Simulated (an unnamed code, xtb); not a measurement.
Molecule: RbF (charge 0, singlet). SMILES: [Rb][F]

Atoms: Rb1, F2. Bonds: Rb1-F2.

Optimised bond lengths (Å) and angles (degrees) at several levels: GFN1-xTB with xtb; SVWN5/def2-TZVP with the unnamed code; r2SCAN/def2-TZVP with the unnamed code; B3LYP-D3(BJ)/def2-TZVP with the unnamed code; wB97X-V/def2-TZVP with the unnamed code.

| coordinate | GFN1-xTB | SVWN5/def2-TZVP | r2SCAN/def2-TZVP | B3LYP-D3(BJ)/def2-TZVP | wB97X-V/def2-TZVP |
|---|---|---|---|---|---|
| Rb1-F2 | 2.192 | 2.305 | 2.349 | 2.355 | ? |

Task: Fill in the missing entries.

Result: 
- Rb1-F2, wB97X-V/def2-TZVP: 2.353
